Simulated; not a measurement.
Species: No2+. Configuration: [Rn] 5f14 (the NIST ground configuration).

Method: Dirac Kohn-Sham, XLYP, spin-unpolarised, spherical densities, point nucleus; computed with a radial shooting solver on a logarithmic mesh with Libxc functionals.

Energy parts (hartree):
part                       energy
total                 -36814.5099
kinetic                48543.3930
electron-nucleus      -98234.6083
Hartree                13463.7757
exchange-correlation    -587.0703

Orbitals (lengths in bohr, moments of r in powers of bohr; r(max) is where P^2 peaks):
| orbital | occ. | eigenvalue (hartree) | <1/r> | <r^2> | r(max) |
|---|---|---|---|---|---|
| 1s1/2 | 2 | -5513.644 | 151.4 | 0.0001915 | 0.006594 |
| 2s1/2 | 2 | -1072.908 | 39.23 | 0.002773 | 0.04101 |
| 2p1/2 | 2 | -1037.063 | 39.00 | 0.001864 | 0.02828 |
| 2p3/2 | 4 | -798.1203 | 25.71 | 0.003019 | 0.03864 |
| 3s1/2 | 2 | -279.6027 | 14.02 | 0.01808 | 0.1167 |
| 3p1/2 | 2 | -263.4803 | 13.88 | 0.01608 | 0.1073 |
| 3p3/2 | 4 | -206.9389 | 10.34 | 0.02209 | 0.1276 |
| 3d3/2 | 4 | -182.8303 | 10.24 | 0.01635 | 0.09729 |
| 3d5/2 | 6 | -172.1715 | 9.622 | 0.01792 | 0.1025 |
| 4s1/2 | 2 | -75.58822 | 5.999 | 0.08222 | 0.2587 |
| 4p1/2 | 2 | -68.14452 | 5.870 | 0.08104 | 0.2539 |
| 4p3/2 | 4 | -52.65902 | 4.662 | 0.1064 | 0.2920 |
| 4d3/2 | 4 | -41.28523 | 4.491 | 0.1031 | 0.2784 |
| 4d5/2 | 6 | -38.57741 | 4.271 | 0.1107 | 0.2888 |
| 4f5/2 | 6 | -23.58755 | 4.038 | 0.09903 | 0.2400 |
| 4f7/2 | 8 | -22.82648 | 3.955 | 0.1025 | 0.2444 |
| 5s1/2 | 2 | -17.86507 | 2.730 | 0.3327 | 0.5240 |
| 5p1/2 | 2 | -14.77167 | 2.610 | 0.3537 | 0.5341 |
| 5p3/2 | 4 | -10.69065 | 2.143 | 0.4657 | 0.6094 |
| 5d3/2 | 4 | -6.26256 | 1.923 | 0.5582 | 0.6422 |
| 5d5/2 | 6 | -5.66599 | 1.833 | 0.6040 | 0.6655 |
| 5f5/2 | 6 | -0.80404 | 1.304 | 1.317 | 0.7779 |
| 5f7/2 | 8 | -0.71804 | 1.257 | 1.441 | 0.7953 |
| 6s1/2 | 2 | -2.89115 | 1.124 | 1.629 | 1.097 |
| 6p1/2 | 2 | -1.97260 | 0.9930 | 2.043 | 1.188 |
| 6p3/2 | 4 | -1.36182 | 0.7860 | 3.040 | 1.418 |

The highest occupied level is 5f7/2 at -19.539 eV. Summed over all electrons, <r^2> = 51.62 bohr^2, which gives a Langevin (diamagnetic) susceptibility term of -40.9 x 10^-6 cm^3/mol.

Run time: the run behind this took 0.29 s of wall time on one thread (processor not recorded).
